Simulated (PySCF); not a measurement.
Order these species by their calculated properties.

Each SMILES stands for a single optimised conformer of the isolated species (atoms past krypton carry core potentials, spin–orbit coupling is left out); the electronic structure was computed with PySCF and density fitting.

Dipoles, sizes and rotational constants follow the conformer. The torsions of the flexible species, by atom-mapped SMILES:
- `[BH2:1][PH:2][SiH2:3][F:4]`: B1–P2–Si3–F4 -151°
- `[CH2:1]=[CH:2]/[CH:3]=[CH:4]/[CH:5]=[O:6]`: C1–C2–C3–C4 180°, C3–C4–C5–O6 179°
- `[CH3:1][O:2][c:3]1[cH:4][cH:5][c:6]([Se:7][CH3:8])[cH:9][cH:10]1`: C1–O2–C3–C4 180°, C5–C6–Se7–C8 -1°
- `[CH2:1]=[CH:2][C:3](=[O:4])[CH:5]=[CH2:6]`: C1–C2–C3–O4 0°, C2–C3–C5–C6 180°
- `[CH3:1][O:2]/[C:3]([F:4])=[CH:5]/[S:6]([CH3:7])(=[O:8])=[O:9]`: C1–O2–C3–F4 9°, C3–C5–S6–C7 83°

(1) Rank by vertical ionisation energy, lowest first (ΔSCF CAM-B3LYP/def2-SVPD at PBE0-D3(BJ)/def2-SVP geometries).
A. `BP[SiH2]F`
B. `C=C/C=C/C=O`
C. `F/C=C/Cl`
D. `Brc1ccoc1`

(2) Rank by electronic spatial extent ⟨r²⟩ about the centre of nuclear charge, highest first (CAM-B3LYP/def2-SVPD at PBE0-D3(BJ)/def2-SVP geometries).
A. `O=[Se](=O)(F)F`
B. `C=C/C=C/C=O`
C. `C1CCC(C=1)=O`
D. `c1(ccoc1)Br`
E. `COc1ccc([Se]C)cc1`
F. `F/C=C\Cl`
G. `BP[SiH2]F`

(3) Rank by lowest singlet excitation, highest first (TDDFT CAM-B3LYP/def2-SVPD at PBE0-D3(BJ)/def2-SVP geometries).
A. `C=C/C=C/C=O`
B. `F/C=C/Cl`
C. `COc1ccc([Se]C)cc1`
D. `CO/C(F)=C/S(C)(=O)=O`
E. `O=C1C=CCC1`
F. `C=CC(=O)C=C`
G. `BP[SiH2]F`
H. `C[NH](C)->[W](<-[C-]#[O+])(<-[C-]#[O+])(<-[C-]#[O+])(<-[C-]#[O+])<-[C-]#[O+]`

(4) Give the two extremes of that set as wavelengths.

(5) Rank by lowest triplet excitation (Tamm–Dancoff), highest first (TDA CAM-B3LYP/def2-SVPD at PBE0-D3(BJ)/def2-SVP geometries).
A. `C=CC(=O)C=C`
B. `F/C=C/Cl`
C. `C[NH](C)->[W](<-[C-]#[O+])(<-[C-]#[O+])(<-[C-]#[O+])(<-[C-]#[O+])<-[C-]#[O+]`
D. `[Se](C)c1ccc(cc1)OC`

(6) Give the two extremes of that set in kJ/mol.

(7) Rank by HOMO–LUMO gap, lowest first (CAM-B3LYP/def2-SVPD at PBE0-D3(BJ)/def2-SVP geometries).
A. `CO/C(F)=C/S(C)(=O)=O`
B. `C(C=C)(C=C)=O`
C. `C=C/C=C/C=O`
D. `C1C(CCC=1)=O`
E. `Cl/C=C\F`

(8) Give the two extremes of that set in kcal/mol.

(9) Rank by HOMO energy, lowest first (CAM-B3LYP/def2-SVPD at PBE0-D3(BJ)/def2-SVP geometries).
A. `C=CC(=O)C=C`
B. `O=[Se](=O)(F)F`
C. `C[NH](C)->[W](<-[C-]#[O+])(<-[C-]#[O+])(<-[C-]#[O+])(<-[C-]#[O+])<-[C-]#[O+]`
D. `Brc1ccoc1`
E. `C=C/C=C/C=O`
F. `F/C=C/Cl`

## Answers

(1) D (8.97 eV), B (9.45 eV), A (9.75 eV), C (10.00 eV).

(2) E (2801 bohr²), D (917 bohr²), B (867 bohr²), G (606 bohr²), C (506 bohr²), A (416 bohr²), F (371 bohr²).

(3) D (6.59 eV), B (6.36 eV), G (5.02 eV), C (4.52 eV), E (4.01 eV), A (3.72 eV), F (3.43 eV), H (3.02 eV).

(4) `C[NH](C)->[W](<-[C-]#[O+])(<-[C-]#[O+])(<-[C-]#[O+])(<-[C-]#[O+])<-[C-]#[O+]`: 410 nm; `CO/C(F)=C/S(C)(=O)=O`: 188 nm.

(5) B (4.03 eV), D (3.65 eV), A (3.01 eV), C (2.54 eV).

(6) `C[NH](C)->[W](<-[C-]#[O+])(<-[C-]#[O+])(<-[C-]#[O+])(<-[C-]#[O+])<-[C-]#[O+]`: 245 kJ/mol; `F/C=C/Cl`: 389 kJ/mol.

(7) C (7.40 eV), B (7.73 eV), D (8.36 eV), A (9.51 eV), E (9.82 eV).

(8) `C=C/C=C/C=O`: 171 kcal/mol; `F/C=C\Cl`: 227 kcal/mol.

(9) B (-12.28 eV), A (-8.99 eV), F (-8.86 eV), E (-8.68 eV), D (-8.15 eV), C (-7.28 eV).

Run times: 11 timed runs behind this (TDDFT CAM-B3LYP/def2-SVPD; inputs of 5 to 21 atoms) took 8 s to 6.8 min of wall time each (median 70 s), on 1 to 2 threads of various AMD EPYC and Arm Neoverse processors (where recorded). Some hosts were shared, so the times are rough.
